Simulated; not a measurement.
Input (PBE0/STO-3G):

Input:
```yaml
crystal:
  periodic: [false, false, false]
  atoms:
    - {symbol: C, position_ang: [2.56405551, 0.00147510, -0.37073171]}
    - {symbol: C, position_ang: [1.28385864, -0.67189087, 0.04013884]}
    - {symbol: C, position_ang: [0.00680561, -0.10869235, -0.00436191]}
    - {symbol: C, position_ang: [-0.10158045, 1.41005293, -0.02715312]}
    - {symbol: C, position_ang: [-1.20294487, -0.80754604, -0.00223664]}
    - {symbol: C, position_ang: [-2.52489465, -0.19737255, 0.36477398]}
    - {symbol: H, position_ang: [3.42446742, -0.61489704, -0.08194315]}
    - {symbol: H, position_ang: [2.68814825, 0.18740015, -1.46378721]}
    - {symbol: H, position_ang: [2.72823080, 0.97824327, 0.10519388]}
    - {symbol: H, position_ang: [1.32794762, -1.76050373, 0.05825488]}
    - {symbol: H, position_ang: [-0.73744236, 1.75082282, -0.85139768]}
    - {symbol: H, position_ang: [0.86900588, 1.89344354, -0.13391623]}
    - {symbol: H, position_ang: [-0.55754326, 1.78597481, 0.89657033]}
    - {symbol: H, position_ang: [-1.14759530, -1.89245433, 0.07759667]}
    - {symbol: H, position_ang: [-2.73796500, 0.73520136, -0.17646169]}
    - {symbol: H, position_ang: [-2.66070318, 0.06184178, 1.44336034]}
    - {symbol: H, position_ang: [-3.34834960, -0.88122991, 0.12395321]}
basis:
  gaussian:
    orbitals: STO-3G
hamiltonian:
  xc: {name: PBE0}
total_charge: -1
```

Output:

```
Functional definition: PBE0
integrals: 0.01 GiB planned
576 factors; integrals over basis functions are off by at most 3.6e-5 eV
0.09 GiB of the device are held for the grids
0.10 GiB of device memory are held for the factors and their scratch space
mean field: 0.13 GiB planned
mean field evaluation 1: about -6311.4249 eV, gradient 1.8e1 eV
mean field evaluation 2: about -6311.5069 eV, gradient 1.8e1 eV
mean field evaluation 4: about -6312.4286 eV, gradient 8.3e-1 eV
mean field evaluation 8: about -6312.3670 eV, gradient 1.4e-2 eV
mean field -6312.36698566 eV, -231.9752080469 hartree, gradient 6.2e-5 eV, S^2 0.000000; 0 other end points of the search recorded, 0 dependent functions left out
reference -6312.36700595 eV, -231.9752087926 hartree; 24, 24 occupied and 17, 17 virtual orbitals, 576 factors
Total energy: -6312.36700595 eV, -231.9752087926 hartree
```
